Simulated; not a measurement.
Single points on Hf(C5H4Me)2(CCH)2 (C₁₆H₁₆Hf).

```yaml
crystal:
  periodic: [false, false, false]
  atoms:
    - {symbol: Hf, position_ang: [0.062122, 0.289104, -0.141011]}
    - {symbol: C, position_ang: [0.295273, 0.343098, 2.415574]}
    - {symbol: C, position_ang: [1.647282, 0.434277, 3.058068]}
    - {symbol: C, position_ang: [-0.544729, 1.440525, 2.040005]}
    - {symbol: C, position_ang: [-1.742748, 0.924282, 1.467675]}
    - {symbol: C, position_ang: [-1.655585, -0.504432, 1.486891]}
    - {symbol: C, position_ang: [-0.405961, -0.856495, 2.076178]}
    - {symbol: H, position_ang: [2.271520, -0.441572, 2.794315]}
    - {symbol: H, position_ang: [1.556607, 0.468916, 4.164823]}
    - {symbol: H, position_ang: [2.180384, 1.347010, 2.728243]}
    - {symbol: H, position_ang: [-0.290595, 2.500400, 2.158231]}
    - {symbol: H, position_ang: [-2.586628, 1.517290, 1.093502]}
    - {symbol: H, position_ang: [-2.422662, -1.205969, 1.135986]}
    - {symbol: H, position_ang: [-0.029090, -1.874310, 2.229105]}
    - {symbol: C, position_ang: [-0.981316, -0.932523, -2.126176]}
    - {symbol: C, position_ang: [-1.195800, -2.417832, -2.112150]}
    - {symbol: C, position_ang: [-1.905800, 0.069548, -1.699364]}
    - {symbol: C, position_ang: [-1.326150, 1.355908, -1.928908]}
    - {symbol: C, position_ang: [-0.040777, 1.155511, -2.516177]}
    - {symbol: C, position_ang: [0.177044, -0.246982, -2.621968]}
    - {symbol: H, position_ang: [-0.254235, -2.955185, -1.886973]}
    - {symbol: H, position_ang: [-1.561531, -2.768188, -3.101099]}
    - {symbol: H, position_ang: [-1.950126, -2.714605, -1.357014]}
    - {symbol: H, position_ang: [-2.903229, -0.123474, -1.284342]}
    - {symbol: H, position_ang: [-1.788597, 2.325755, -1.705348]}
    - {symbol: H, position_ang: [0.665916, 1.942096, -2.801662]}
    - {symbol: H, position_ang: [1.082388, -0.732594, -3.005168]}
    - {symbol: C, position_ang: [1.464202, 1.999241, -0.092698]}
    - {symbol: C, position_ang: [2.315731, 2.899689, -0.037744]}
    - {symbol: H, position_ang: [3.070921, 3.675215, 0.000467]}
    - {symbol: C, position_ang: [1.467712, -1.424009, -0.144078]}
    - {symbol: C, position_ang: [2.295738, -2.347909, -0.143379]}
    - {symbol: H, position_ang: [3.032719, -3.141784, -0.143792]}
basis:
  gaussian: {orbitals: def2-SVP, initial_orbitals: start.molden}
hamiltonian: {xc: {text: "exchange = 0.50*pbe_x + 0.50*exact_x\ncorrelation = pbe_c"}}
scf: {omitted_lower_state_checks: [starts]}
output: {orbitals: {seedname: orbitals}}
```

The file start.molden holds the orbitals of an earlier run on this structure, at another level or in another basis.

```sh
$ dft run in.yaml --threads 2 --pin off --events-out ev --progress --plain --max-ram 32768MiB --backend cuda --devices 0, --max-vram 18GiB
```

Shortened log:

```
Functional definition: unnamed
  exchange = 0.50*pbe_x + 0.50*exact_x
  correlation = pbe_c
these checks for a lower state are left out or cut short: starts
4121 factors; their error is unknown
mean field evaluation 1: about -18126.2813 eV, gradient 2.9e1 eV
mean field evaluation 2: about -18126.8802 eV, gradient 7.3e-1 eV
mean field evaluation 4: about -18127.1461 eV, gradient 5.9e-1 eV
mean field evaluation 8: about -18127.1468 eV, gradient 2.2e-5 eV
mean field -18127.14675052 eV, -666.1603560604 hartree, gradient 2.2e-5 eV, S^2 0.000000; 0 other end points of the search recorded, 0 dependent functions left out
reference -18127.14678956 eV, -666.1603574948 hartree; 62, 62 occupied and 274, 274 virtual orbitals, 4121 factors
Total energy: -18127.14678956 eV, -666.1603574948 hartree
Checks for a lower state left out: starts
```

Run time 13 s (2 threads of AMD EPYC 7R13 on a shared host and a share (18 GiB) of an NVIDIA H100 80GB HBM3).

Geometry: PBE-D4/def2-SVP.

In the def2 sets Hf takes a core potential; there is no spin–orbit coupling.
